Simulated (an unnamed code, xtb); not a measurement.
## Ligand exchange: C3H9Ga + CHCl2F → C2H6ClGa + C2H4ClF

Gas-phase species: C3H9Ga `C[CH2][GaH][CH3]`, singlet; CHCl2F (dichlorofluoromethane) `FC(Cl)Cl`, singlet; C2H6ClGa `C[CH2][GaH][Cl]`, singlet; C2H4ClF (1-chloro-1-fluoroethane) `CC(F)Cl`, singlet. The partners trade CH3 for Cl: Ga–CH3 and C–Cl bonds give way to Ga–Cl and C–CH3.

Shapes, held fixed at every level: PBE0-D4/def2-TZVP. Flexible molecules stand in one conformer, not always the lowest. Programs: unnamed code, xtb 6.7.1. The zero-point and thermal change to 298 K, harmonic and unscaled (PBE0-D4/def2-TZVP), is +7.9 kJ/mol.

| level | kind | ΔH(298 K) (kJ/mol) | less CCSD(T)/def2-TZVPP |
| --- | --- | --- | --- |
| GFN1-xTB | semi-empirical | -263.0 | -74.1 |
| HF/def2-SVP | Hartree–Fock | -233.3 | -44.4 |
| HF/def2-TZVPP | Hartree–Fock | -220.8 | -31.9 |
| BHLYP-D4/def2-TZVPP | global hybrid | -202.1 | -13.2 |
| PBE0-D4/def2-TZVPP | global hybrid | -187.4 | +1.5 |
| B2PLYP/def2-TZVPP | double hybrid | -191.7 | -2.8 |
| MP2/def2-SVP | perturbation theory | -204.8 | -15.9 |
| CCSD(T)/def2-SVP | coupled cluster or CI | -205.5 | -16.6 |
| CCSD(T)/def2-TZVPP | coupled cluster or CI | -188.9 | 0.0 |

The highest level, CCSD(T)/def2-TZVPP, gives ΔH(298 K) = -188.9 kJ/mol; the levels span -263.0 to -187.4. GFN1-xTB strays far from the other rows. The column of differences is taken from that level and isn't an error. No measured value is set beside it here. Relativity is left out for Ga. Outer-core shells of Ga are correlated, in sets that cover them unevenly.

Cost: CCSD(T)/def2-TZVPP single point in the unnamed code (4 runs, 5 to 13 atoms), 13 s to 3.9 min each on 2 to 4 threads. Some hosts were shared, and the unnamed code was a development build.
